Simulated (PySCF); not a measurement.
Run record: geometry optimisation, Au(CO)Ph (`[O+]#[C-]->[Au][c]1ccccc1`).

Method: PBE0-D3(BJ)/def2-SVP geometry optimisation, gas phase, def2 core potentials past Kr (PySCF 2.14.0). Start geometry: GFN2-xTB. A driver script takes a list of jobs; this job's settings line and coordinates (Å) are shown.

Input:
```
{"job": {"xc": "PBE0", "basis": "def2-SVP", "d3": "d3bj", "grid": 1, "maxiter": 30, "shake": 0.03, "kind": "geom"}, "charge": 0, "multiplicity": 1}
Au     0.041780     0.387020     2.554680
C     -0.153250     0.147390     4.408890
O     -0.340770    -0.633680     5.201260
C      0.112100     0.185310     0.528340
C     -1.162970    -0.037620    -0.235250
C     -1.151670    -0.143770    -1.588170
C      0.086540    -0.122300    -2.270050
C      1.279910     0.080530    -1.580920
C      1.199620     0.219870    -0.130320
H     -2.118010    -0.066470     0.333930
H     -2.095850    -0.310710    -2.088440
H      0.092480    -0.224070    -3.325670
H      2.095270     0.126640    -2.116480
H      2.095380     0.348040     0.351440
```

Output:
```
step   0  E = -480.02549833  max force = 0.160306
step   1  E = -480.06860594  max force = 0.030655
step   2  E = -480.06277490  max force = 0.059697
step   3  E = -480.07490317  max force = 0.008975
step   4  E = -480.07562610  max force = 0.007714
step   5  E = -480.07671745  max force = 0.005359
step   6  E = -480.07752212  max force = 0.007474
step   7  E = -480.07692989  max force = 0.037118
step   8  E = -480.07805363  max force = 0.004750
step   9  E = -480.07813505  max force = 0.002178
step  10  E = -480.07816780  max force = 0.001364
step  11  E = -480.07816926  max force = 0.000261
optimisation converged
```

Energies in Eh; «max force» is the largest Cartesian gradient component in Eh/bohr.

Question: At which steps does the energy rise by more than 1e-5 Eh?

Answer: At steps 2 (+5.83 mEh) and 7 (+0.59 mEh).

Question: Give the first gradient maximum in eV/Å.

Answer: With 1 Eh/bohr = 51.422 eV/Å, 8.243 eV/Å.

Summary of the converged run: final energy -480.07817 Eh after 11 steps; dipole 2.29 D.

Question: Give the final coordinates.

Answer: 0.275 Å rms from the input after alignment:
```
atom  x, y, z in Å
Au1   -0.0841    0.0088    2.5372
C2    -0.1517    0.0157    4.4990
O3    -0.1923    0.0196    5.6294
C4    -0.0167    0.0006    0.5076
C5    -1.1885   -0.1251   -0.2619
C6    -1.1449   -0.1327   -1.6557
C7     0.0753   -0.0143   -2.3192
C8     1.2499    0.1118   -1.5792
C9     1.2025    0.1189   -0.1854
H10   -2.1595   -0.2190    0.2323
H11   -2.0714   -0.2313   -2.2278
H12    0.1108   -0.0202   -3.4116
H13    2.2117    0.2049   -2.0909
H14    2.1395    0.2185    0.3695
```

Question: How long does this job take on an Arm Neoverse V1 with one thread, on a shared host? And the peak memory of the process?

Answer: About 3.7 min, with 0.71 GiB resident at the peak, the Python interpreter and its libraries included.
Labels such as C1 count atoms from 1, the log's own numbers from 0.
